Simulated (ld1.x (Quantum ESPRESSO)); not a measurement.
# Scattering properties, RRKJ potential for Ni (Z = 28)

* Element: Ni (Z = 28)
* Generator: ld1.x (Quantum ESPRESSO) 7.5
* Type: norm-conserving RRKJ (Kleinman–Bylander form)
* Functional: LDA (PZ)
* Relativity: scalar-relativistic
* Frozen core: [Ar]
* Valence charge: 10
* Reference configuration: 3d8 4s1 4p0 (charge +1)
* Partial waves: 4s (bound): rc 2.20 bohr; 4p (bound, empty): rc 2.80 bohr; 3d (bound): rc 1.00 bohr
* Local potential: the d channel
* Core correction: a·sin(br)/r model core, default radius (core density twice the valence density)
* rho0: 0.001

The phase is arctan(r·u′/u) with u = r·R(r), unwrapped; energies in Ry, scanned from -3 to 5 Ry. A pole is an energy at which the radial function vanishes at the test radius. The pseudo phase is shifted by a multiple of π to meet the all-electron one at the reference energy, and phase errors are pseudo minus all-electron; the curves can meet again beyond the range given. Levels narrower than the energy grid can be missing from the lists of poles.

```
channel  radius (bohr)  reference energy (Ry)  poles, all-electron  poles, pseudo  unbroken range about the reference energy with phases within 0.05 rad  phase error 1 Ry above the reference energy (rad)
      s           3.04                  -0.99                -0.25    -0.27, 2.13                                                              below 0.8                                             -0.007
      p           3.04                  -0.57                 0.59           0.57                                                              below 1.9                                             -0.004
      d           3.04                  -1.34          -1.31, 2.13    -1.31, 2.16                                                              below 4.0                                             +0.001
```

Note: ghost states, extra bound levels that the all-electron valence spectrum of the same l lacks: s at -500.3 eV, p at -219.7 eV. A true bound ghost makes a file unfit for plane-wave use.

Phases in the s channel:

| E (Ry) | all-electron | pseudo |
| --- | --- | --- |
| -3.00 | 1.321 | 1.321 |
| -2.76 | 1.300 | 1.300 |
| -2.52 | 1.273 | 1.273 |
| -2.28 | 1.236 | 1.235 |
| -2.04 | 1.181 | 1.180 |
| -1.80 | 1.089 | 1.087 |
| -1.56 | 0.905 | 0.902 |
| -1.32 | 0.412 | 0.409 |
| -1.08 | -0.648 | -0.648 |
| -0.84 | -1.221 | -1.221 |
| -0.60 | -1.431 | -1.433 |
| -0.36 | -1.538 | -1.541 |
| -0.12 | -1.606 | -1.611 |
| 0.12 | -1.658 | -1.667 |
| 0.36 | -1.704 | -1.720 |
| 0.60 | -1.750 | -1.779 |
| 0.84 | -1.801 | -1.859 |
| 1.08 | -1.865 | -2.001 |
| 1.32 | -1.954 | -2.392 |
| 1.56 | -2.096 | -3.750 |
| 1.80 | -2.357 | -4.452 |
| 2.04 | -2.882 | -4.663 |
| 2.28 | -3.605 | -4.787 |
| 2.52 | -4.065 | -4.905 |
| 2.76 | -4.291 | -5.069 |
| 3.00 | -4.415 | -5.410 |
| 3.24 | -4.492 | -6.283 |
| 3.48 | -4.545 | -7.117 |
| 3.72 | -4.585 | -7.430 |
| 3.96 | -4.615 | -7.569 |
| 4.20 | -4.640 | -7.647 |
| 4.44 | -4.660 | -7.698 |
| 4.68 | -4.678 | -7.734 |
| 4.92 | -4.695 | -7.762 |

Cost: the run behind this took 1.3 s of wall time on one thread (processor not recorded).
